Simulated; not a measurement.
**Pulling the pair apart**

The pair of NH$_{4}$⁺ (SMILES [NH4+], atoms 1–5) and C$_{6}$H$_{6}$ (SMILES c1ccccc1, atoms 6–17), both closed shells, in one local arrangement (a lower one may exist), relaxed at PBE0-D4/def2-TZVP:

```tsv
atom	x (Å)	y (Å)	z (Å)
N1	-0.2671	0.0038	-2.0494
H2	-0.3590	-0.8412	-2.6119
H3	-1.1307	0.1768	-1.5279
H4	-0.0515	0.8006	-2.6472
H5	0.4720	-0.1191	-1.3286
C6	1.4604	0.2530	0.6166
C7	0.9997	-1.0609	0.6811
C8	-0.3519	-1.3142	0.8962
C9	-1.2415	-0.2559	1.0465
C10	-0.7818	1.0567	0.9821
C11	0.5681	1.3116	0.7683
H12	2.5181	0.4500	0.4815
H13	1.6992	-1.8846	0.5935
H14	-0.7053	-2.3359	0.9752
H15	-2.2887	-0.4538	1.2466
H16	-1.4712	1.8802	1.1305
H17	0.9313	2.3328	0.7471
```

C$_{6}$H$_{6}$ is shifted rigidly along the line between the mean atom positions of the two fragments (negative: closer). Counterpoise interaction energies in kcal/mol. Program: an electronic-structure code. Basis: def2-TZVPPD. Cores are frozen in the correlated methods.

```json
{"shift (Å)": "-0.22", "r2SCAN-D4": "-17.88", "PBE-D4": "-18.24", "MP2": "-17.78"}
{"shift (Å)": "0.00", "r2SCAN-D4": "-19.72", "PBE-D4": "-19.90", "MP2": "-19.60"}
{"shift (Å)": "0.11", "r2SCAN-D4": "-19.47", "PBE-D4": "-19.61", "MP2": "-19.38"}
{"shift (Å)": "0.55", "r2SCAN-D4": "-15.66", "PBE-D4": "-15.72", "MP2": "-15.71"}
{"shift (Å)": "2.21", "r2SCAN-D4": "-4.87", "PBE-D4": "-4.53", "MP2": "-5.12"}
```

At the largest shift the D4 term itself is slightly repulsive (PBE-D4 +9.2 meV): a quirk of that model, not of the functional.

**Question.** What does CCSD(T) give at these shifts? (An estimate is asked for; the value comes from the calculation.)

**Answer.** The calculation gives: -16.23, -18.53, -18.48, -15.23, -5.02 kcal/mol. For zero shift, CCSD(T) at an estimated basis limit (MP2 extrapolated from triple and quadruple zeta, plus CCSD(T) − MP2 in triple zeta) gives -19.30 kcal/mol. These are counterpoise interaction energies, counted from the two frozen fragments.

No T1 diagnostic of these runs exceeds 0.010. The restricted Hartree–Fock reference is unstable towards an unrestricted one here.

For scale, one of the runs: CCSD(T)/def2-TZVPPD, 429 basis functions, launched by `dft run in.yaml --threads 2 --pin off --events-out ev --progress --plain --max-ram 22528MiB --backend cuda --devices 0, --max-vram 18GiB`. Time: 53 s of wall clock on 2 CPU threads of an AMD EPYC 7R13 and a share of one NVIDIA H100; the host was shared. Peak host memory: 2.3 GiB.
